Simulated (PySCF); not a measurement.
Input for PySCF:
```python
from pyscf import gto, scf, dft

mol = gto.Mole()
mol.atom = '''
    Cl   -0.00000000   -0.00000000   -1.31702698
    Ge    0.00000000    0.00000000    0.69967058
'''
mol.basis = 'aug-cc-pvtz'
mol.charge = 1
mol.verbose = 5
mol.build()

mf = dft.RKS(mol)
mf.xc = 'tpss'
mf = mf.density_fit(auxbasis='def2-universal-jkfit')
mf.kernel()
```

### Question
Predict the HOMO-LUMO gap from DF-TPSS/aug-cc-pVTZ (PySCF).

### Answer
4.82 eV

### Question
Estimate the number of basis functions that DF-TPSS/aug-cc-pVTZ returns for this input.

### Answer
109

### Question
Estimate the total energy that DF-TPSS/aug-cc-pVTZ returns for this input.

### Answer
-2536.9848 Eh

### Question
Estimate the nuclear repulsion energy that DF-TPSS/aug-cc-pVTZ returns for this input.

### Answer
142.7445 Eh

### Question
Roughly what does it cost on one core?

### Answer
about 10 core-seconds (a rough figure).
